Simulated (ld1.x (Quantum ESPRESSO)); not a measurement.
# Cutoff test, astatine (At), TM

astatine, norm-conserving Troullier–Martins (Kleinman–Bylander form), made with ld1.x (Quantum ESPRESSO) 7.5 (LDA (PZ), scalar-relativistic). Core [Xe] 4f14 5d10, reference 6s2 6p5. Waves: 6s (bound): rc 1.80 bohr; 6p (bound): rc 1.65 bohr; 6d channel at 0.1 Ry: rc 1.75 bohr. Local part: all-electron potential smoothed inside 1.40 bohr (lloc = -2). Core correction: none.

The pseudo-atom Hamiltonian at the reference potential is diagonalised in spherical Bessel functions j_l(qr) that vanish at 20 bohr, with q² up to the cutoff. All-electron valence levels (Ry): 6s -1.4452, 6p -0.5038.

Task: How do the lowest levels (Ry) of each channel move with the cutoff, and are there ghosts?

Result:

```json
{"cutoff (Ry)": "8", "s #1": "-1.3979", "s #2": "-0.0893", "s #3": "0.0457", "p #1": "-0.4324", "d #1": "-0.5054", "f #1": "0.1148", "Σ f·Δε (mRy)": "451.8"}
{"cutoff (Ry)": "12", "s #1": "-1.4259", "s #2": "-0.7043", "s #3": "-0.0451", "p #1": "-0.4603", "d #1": "-0.9994", "f #1": "0.1148", "Σ f·Δε (mRy)": "256.3"}
{"cutoff (Ry)": "18", "s #1": "-2.2978", "s #2": "-1.4205", "s #3": "-0.0526", "p #1": "-0.4712", "d #1": "-1.4079", "f #1": "0.1148", "Σ f·Δε (mRy)": "212.5"}
{"cutoff (Ry)": "30", "s #1": "-3.2167", "s #2": "-1.4412", "s #3": "-0.0527", "p #1": "-0.4832", "d #1": "-1.5453", "f #1": "0.1148", "Σ f·Δε (mRy)": "111.1"}
{"cutoff (Ry)": "40", "s #1": "-3.3056", "s #2": "-1.4447", "s #3": "-0.0528", "p #1": "-0.4996", "d #1": "-1.5490", "f #1": "0.1148", "Σ f·Δε (mRy)": "22.3"}
{"cutoff (Ry)": "50", "s #1": "-3.3070", "s #2": "-1.4448", "s #3": "-0.0528", "p #1": "-0.5029", "d #1": "-1.5669", "f #1": "0.1148", "Σ f·Δε (mRy)": "5.6"}
{"cutoff (Ry)": "60", "s #1": "-3.3107", "s #2": "-1.4451", "s #3": "-0.0528", "p #1": "-0.5029", "d #1": "-1.6010", "f #1": "0.1148", "Σ f·Δε (mRy)": "4.8"}
{"cutoff (Ry)": "80", "s #1": "-3.3133", "s #2": "-1.4453", "s #3": "-0.0528", "p #1": "-0.5030", "d #1": "-1.7321", "f #1": "0.1148", "Σ f·Δε (mRy)": "3.9"}
{"cutoff (Ry)": "110", "s #1": "-3.3134", "s #2": "-1.4453", "s #3": "-0.0528", "p #1": "-0.5036", "d #1": "-2.3167", "f #1": "0.1148", "Σ f·Δε (mRy)": "1.2"}
{"cutoff (Ry)": "140", "s #1": "-3.3134", "s #2": "-1.4453", "s #3": "-0.0528", "p #1": "-0.5037", "d #1": "-3.5865", "f #1": "0.1148", "Σ f·Δε (mRy)": "0.8"}
{"cutoff (Ry)": "180", "s #1": "-3.3134", "s #2": "-1.4453", "s #3": "-0.0528", "p #1": "-0.5038", "d #1": "-5.1590", "f #1": "0.1148", "Σ f·Δε (mRy)": "0.2"}
{"cutoff (Ry)": "400", "s #1": "-3.3134", "s #2": "-1.4453", "s #3": "-0.0528", "p #1": "-0.5038", "d #1": "-5.8035", "f #1": "0.1148", "Σ f·Δε (mRy)": "0.0"}
```

Result: ghost states, extra bound levels that the all-electron valence spectrum of the same l lacks: d at -79.0 eV, s at -45.1 eV (a true bound ghost makes a file unfit for plane-wave use); 10 mRy is reached at 45 Ry and 1 mRy at 140 Ry.

Its largest configuration-test error is +354 meV.

Run time: the calculation behind this needed 4.7 s of wall time on one thread (processor not recorded).
